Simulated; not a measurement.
Species: Rn53+. Configuration: [Ar] 3d10 4s2 4p3. Method: scalar-relativistic Kohn-Sham, exchange-only LDA, spin-polarised, spherical densities, point nucleus; open shells are filled with parallel spins first (spin-orbit coupling, left out, can overturn this in heavy ions); computed with a radial shooting solver on a logarithmic mesh with Libxc functionals.

Normalised radial functions P(r) = r R(r), r in bohr:

```
   r/bohr * 4s down, o 4p up (the largest magnitude, 2.15, reaches the edge; | marks zero, & curves that meet)
 0.001054                             o   *
  0.00134                             o   *
 0.001703                             o    *
 0.002148                             o     *
 0.002731                             |o    *
 0.003472                             |o     *
 0.004413                             |o     *
 0.005566                             | o     *
 0.007075                             |  o    *
 0.008995                             |   o  *
  0.01134                             |    &
  0.01442                             |  *   o
  0.01833                            *|        o
   0.0233                        *    |          o
  0.02939                    *        |           o
  0.03736                 *           |          o
   0.0475                  *          |       o
   0.0599                       *     |  o
  0.07614                        o    |  *
   0.0968                o            |            *
   0.1231             o               |                *
   0.1552                  o          |          *
   0.1973                         *   |  o
   0.2508        *                    |                 o
   0.3163  *                          |                         o
   0.4021        *                    |                     o
   0.5111                   *         |           o
   0.6498                          *  |   o
   0.8195                             *o
    1.042                             &
```

4s down: eigenvalue -3461.1 eV, 3 radial nodes at r = 0.0173, 0.0707, 0.186 bohr, <r> = 0.319 bohr, 90 % of the charge inside 0.451 bohr. 4p up: eigenvalue -3186.9 eV, 2 radial nodes at r = 0.0654, 0.190 bohr, <r> = 0.330 bohr, 90 % of the charge inside 0.470 bohr.

Timing: the run behind this took 0.18 s of wall time on one thread (processor not recorded).
